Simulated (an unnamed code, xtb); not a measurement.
One start, two levels: FH3O2Si2 (intended: SMILES F[SiH]1O[SiH2]O1), unrefined distance-geometry conformer 4.

```xyz
8

F     -1.5529     0.5623     1.4705
Si     0.0792     0.5769     1.0158
O      0.5821    -0.9878     0.5103
Si     0.0518    -0.5393    -1.0717
O      0.3428     1.0996    -0.6090
H      0.9664     1.2064     2.0009
H      0.9056    -1.0306    -2.1424
H     -1.3752    -0.8874    -1.1745
```
Charge 0, spin multiplicity 1.

With GFN2-xTB as run in xtb the first stationary point (minimum) lies 77.7 kJ/mol below the start; the intended bonds are there; point group Cs.

Task: What does PBE0/def2-TZVP, restricted (unnamed code) give from the same start?

Result: The same connectivity: the first stationary point (minimum) lies 86.2 kJ/mol below the start; the intended bonds are there; point group Cs.
Bond lengths (Å): F1–Si2 1.579, Si2–O3 1.659, Si2–O5 1.659, Si2–H6 1.467, O3–Si4 1.678, Si4–O5 1.678, Si4–H7 1.478, Si4–H8 1.478; angles (°): F1–Si2–O3 113.3, F1–Si2–O5 113.3, F1–Si2–H6 107.0, O3–Si2–O5 90.9, O3–Si2–H6 116.0, O5–Si2–H6 116.0, Si2–O3–Si4 89.8, O3–Si4–O5 89.5, O3–Si4–H7 113.2, O3–Si4–H8 113.8, O5–Si4–H7 113.2, O5–Si4–H8 113.8, H7–Si4–H8 111.7, Si2–O5–Si4 89.8.  Bonds are judged by distance (1.2 times the sum of covalent radii, 1.32 for bridging hydrogen, 1.5 where pieces are held stiffly; atoms across a flat four-ring of two O, N, S or halogen bridges, and doubly bridged s-block atoms, are not joined).
